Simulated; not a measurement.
PBE against CCSD(T) for [AlH3]+, multiplicity 2. Each level is taken at its own relaxed geometries (where no basis is named, def2-TZVP; correlated levels with the program's default frozen cores; DFT functionals carry a dispersion term only where D3 is named; B3LYP without a tag has the VWN-RPA local term).

The structure compared is the lowest at CCSD(T) among those that both levels reach and that pass the checks made (modes over 15 cm⁻¹, clear bonding, no singlet with degenerate open orbitals and, where defined, T1 under 0.022 for singlets or 0.03 for open shells and <S²> within 0.1 of the pure value). Its geometry at CCSD(T):

```xyz
4

Al    -0.1597     0.2761     0.0255
H      1.3201    -0.4959    -0.0873
H     -0.9299     1.6110     0.1485
H     -0.2304    -1.3912    -0.0867
```
Charge +1, spin multiplicity 2.

```json
[
 {"quantity": "shortest Al–H bond (Å)", "B3LYP/6-31G*": "1.552", "PBE": "1.559", "MP2": "1.539", "CCSD(T)": "1.546", "PBE − CCSD(T)": "+0.013"},
 {"quantity": "longest Al–H bond (Å)", "B3LYP/6-31G*": "1.682", "PBE": "1.684", "MP2": "1.662", "CCSD(T)": "1.673", "PBE − CCSD(T)": "+0.011"},
 {"quantity": "highest mode (cm⁻¹)", "B3LYP/6-31G*": "2097", "PBE": "2027", "MP2": "2153", "CCSD(T)": "2098", "PBE − CCSD(T)": "-70"},
 {"quantity": "harmonic zero-point energy (kcal/mol)", "B3LYP/6-31G*": "9.40", "PBE": "9.09", "MP2": "9.51", "CCSD(T)": "9.33", "PBE − CCSD(T)": "-0.23"}
]
```

The ab initio and DFT runs are unrestricted. Only some starts were tried; other isomers or loose complexes may lie lower. Modes are matched by rank, not by symmetry. 

CCSD(T) is a level with limits of its own, so these are differences from it and not errors. Differences are taken before rounding.
Like structures have the same bonds, angles within 12° and torsions within 30°; open shells and d-metal species must also agree within 0.045 Å and 12 % in the top mode, and such a diatomic may not be both longer by over 0.015 Å and stiffer by over 3 % at one level, to screen out the grossest mismatches of electronic state.
Bonds are judged by distance (1.2 times the sum of covalent radii, 1.32 for bridging hydrogen, 1.5 where pieces are held stiffly; atoms across a flat four-ring of two O, N, S or halogen bridges, and doubly bridged s-block atoms, are not joined).
